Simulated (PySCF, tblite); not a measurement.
Isomers of C3H4ClN3. Level: GFN2-xTB in tblite, geometry and Hessian alike; calculated harmonic values, unscaled, isolated species. Against measured fundamentals such values can be off by several per cent, at times by over 20. One conformer each.

Electronic energies: PBE0/pcSseg-1 single points on the GFN2-xTB geometries (PySCF, gas phase).

```
      SMILES  electronic energy, lowest = 0 (kJ/mol)
  Cn1nncc1Cl                                    40.3
  Cn1cnnc1Cl                                     0.0
Cn1cc(Cl)nn1                                    35.6
```

Problem. How do GFN2-xTB zero-point energies change the relative energies?

Solution. 
```csv
SMILES,ZPE (kJ/mol),of it from modes above 1550 cm⁻¹,electronic (kJ/mol),"with ZPE, lowest = 0 (kJ/mol)",lowest mode (cm⁻¹),rings
Cn1cnnc1Cl,197.7,73.2,0.0,0.0,20i,1
Cn1cc(Cl)nn1,197.6,73.4,35.6,35.5,93,1
Cn1nncc1Cl,197.8,73.3,40.3,40.4,86,1
```

The zero-point energies span 0.2 kJ/mol, from `Cn1cc(Cl)nn1` to `Cn1nncc1Cl`. Slightly imaginary modes are left out of the zero-point energy: `Cn1cnnc1Cl` 19.6i cm⁻¹. The order is unchanged.

Problem. And how do the electronic energies of GFN2-xTB itself compare?

Solution. `Cn1cnnc1Cl` 0.0; `Cn1cc(Cl)nn1` 50.7; `Cn1nncc1Cl` 49.9 kJ/mol, lowest = 0. Against the energies above, taken from the same isomer `Cn1cnnc1Cl`, the largest difference is 15.1 kJ/mol.

Wall time of the runs with 11 atoms in the input, where recorded: PBE0/pcSseg-1 NMR shielding in PySCF (3 runs), 15 to 39 s each. They ran on one thread of Intel Xeon Platinum 8488C (where recorded). The times give a sense of scale. Some hosts were shared, so the times are rough.
